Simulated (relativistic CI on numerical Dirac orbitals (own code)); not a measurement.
# Inner-shell lines of Tm XXXVII

Computed by Dirac-Coulomb-Breit CI, separate exchange-only KLI orbitals for each configuration, model QED (radiative potential, 1s self-energy scaled to tabulated hydrogen-like ionisation energies), valence Slater integrals scaled by 0.9 (own radial code, finite nucleus).

CI space (outside the closed core [Ar]): 3d¹⁰4s²4p³, 3d⁹4s²4p⁴, 3d⁹4s²4p³4f, 3d⁹4s²4p³5p, 3d⁹4s4p⁵, 3d¹⁰4s4p⁴. Levels of other configurations are missing.

The table holds the strongest lines. The upper levels have an inner-shell vacancy. Auger decay, open to those above the ionisation limit, is not computed, and radiative decays to configurations outside the model are missing too. Absolute energies can be off by a few tenths of a per cent, and at this charge the scaling can make term splittings too narrow, so close lines can change order. LS names give the leading component, which can be well under half, for lower levels too. Brackets number the levels in order of energy.

```tsv
E (eV)	Upper	Lower	A (s⁻¹)	gA (s⁻¹)
1686.03	3d⁹4s²4p³4f ⁴D3/2 [105]	3d¹⁰4s²4p³ ²P°3/2 [1]	6.55e+13	2.62e+14
1687.18	3d⁹4s²4p³4f ²F5/2 [106]	3d¹⁰4s²4p³ ²P°3/2 [1]	6.53e+13	3.92e+14
1687.66	3d⁹4s²4p³4f ²D5/2 [244]	3d¹⁰4s²4p³ ⁴S°3/2 [2]	3.02e+13	1.81e+14
1687.92	3d⁹4s²4p³4f ²F7/2 [259]	3d¹⁰4s²4p³ ²D°5/2 [3]	6.44e+13	5.15e+14
1688.19	3d⁹4s²4p³4f ²P3/2 [260]	3d¹⁰4s²4p³ ²D°5/2 [3]	6.63e+13	2.65e+14
1688.29	3d⁹4s²4p³4f ⁴P1/2 [107]	3d¹⁰4s²4p³ ²P°3/2 [1]	6.70e+13	1.34e+14
1688.49	3d⁹4s²4p³4f ²P1/2 [262]	3d¹⁰4s²4p³ ²P°1/2 [4]	7.07e+13	1.41e+14
1688.51	3d⁹4s²4p³4f ⁴F3/2 [263]	3d¹⁰4s²4p³ ²P°1/2 [4]	6.14e+13	2.46e+14
1688.66	3d⁹4s²4p³4f ²F5/2 [394]	3d¹⁰4s²4p³ ²P°3/2 [5]	7.23e+13	4.34e+14
1688.69	3d⁹4s²4p³4f ⁴D5/2 [246]	3d¹⁰4s²4p³ ⁴S°3/2 [2]	3.38e+13	2.03e+14
1688.79	3d⁹4s²4p³4f ²P1/2 [248]	3d¹⁰4s²4p³ ⁴S°3/2 [2]	4.99e+13	9.98e+13
1688.79	3d⁹4s²4p³4f ²F5/2 [261]	3d¹⁰4s²4p³ ²D°5/2 [3]	6.32e+13	3.79e+14
1688.79	3d⁹4s²4p³4f ²D3/2 [249]	3d¹⁰4s²4p³ ⁴S°3/2 [2]	3.41e+13	1.37e+14
1688.84	3d⁹4s²4p³4f ⁴P1/2 [395]	3d¹⁰4s²4p³ ²P°3/2 [5]	6.65e+13	1.33e+14
1690.72	3d⁹4s²4p³4f ²D3/2 [396]	3d¹⁰4s²4p³ ²P°3/2 [5]	7.05e+13	2.82e+14
1735.11	3d⁹4s²4p³4f ²P3/2 [176]	3d¹⁰4s²4p³ ²P°3/2 [1]	2.43e+14	9.74e+14
1736.31	3d⁹4s²4p³4f ²F5/2 [181]	3d¹⁰4s²4p³ ²P°3/2 [1]	7.46e+13	4.47e+14
1736.46	3d⁹4s²4p³4f ⁴P1/2 [342]	3d¹⁰4s²4p³ ⁴S°3/2 [2]	2.49e+14	4.98e+14
1736.51	3d⁹4s²4p³4f ²F5/2 [183]	3d¹⁰4s²4p³ ²P°3/2 [1]	1.42e+14	8.51e+14
1736.56	3d⁹4s²4p³4f ²P1/2 [184]	3d¹⁰4s²4p³ ²P°3/2 [1]	2.02e+14	4.03e+14
1736.60	3d⁹4s²4p³4f ²F7/2 [352]	3d¹⁰4s²4p³ ²D°5/2 [3]	1.90e+14	1.52e+15
1736.70	3d⁹4s²4p³4f ²D3/2 [373]	3d¹⁰4s²4p³ ²P°1/2 [4]	3.84e+13	1.54e+14
1736.75	3d⁹4s²4p³4f ²G7/2 [353]	3d¹⁰4s²4p³ ²D°5/2 [3]	3.83e+13	3.06e+14
1736.82	3d⁹4s²4p³4f ²D3/2 [354]	3d¹⁰4s²4p³ ²D°5/2 [3]	2.71e+13	1.08e+14
1736.86	3d⁹4s²4p³4f ²D3/2 [343]	3d¹⁰4s²4p³ ⁴S°3/2 [2]	4.71e+13	1.88e+14
1737.29	3d⁹4s²4p³4f ²D3/2 [376]	3d¹⁰4s²4p³ ²P°1/2 [4]	1.80e+14	7.21e+14
1737.39	3d⁹4s²4p³4f ²D3/2 [346]	3d¹⁰4s²4p³ ⁴S°3/2 [2]	1.79e+14	7.16e+14
1737.62	3d⁹4s²4p³4f ²D5/2 [355]	3d¹⁰4s²4p³ ²D°5/2 [3]	1.13e+14	6.79e+14
1737.73	3d⁹4s²4p³4f ⁴P5/2 [347]	3d¹⁰4s²4p³ ⁴S°3/2 [2]	1.95e+14	1.17e+15
1737.96	3d⁹4s²4p³4f ²P1/2 [425]	3d¹⁰4s²4p³ ²P°3/2 [5]	2.49e+14	4.97e+14
1738.42	3d⁹4s²4p³4f ²P3/2 [357]	3d¹⁰4s²4p³ ²D°5/2 [3]	1.99e+14	7.97e+14
1738.55	3d⁹4s²4p³4f ²D5/2 [426]	3d¹⁰4s²4p³ ²P°3/2 [5]	2.39e+14	1.44e+15
1738.89	3d⁹4s²4p³4f ²D5/2 [361]	3d¹⁰4s²4p³ ²D°5/2 [3]	1.13e+14	6.77e+14
1739.41	3d⁹4s²4p³4f ²P1/2 [381]	3d¹⁰4s²4p³ ²P°1/2 [4]	2.31e+14	4.62e+14
1739.90	3d⁹4s²4p³4f ²P3/2 [427]	3d¹⁰4s²4p³ ²P°3/2 [5]	2.39e+14	9.54e+14
```

Cost: the calculation behind this needed 0.73 s on one thread (processor not recorded).
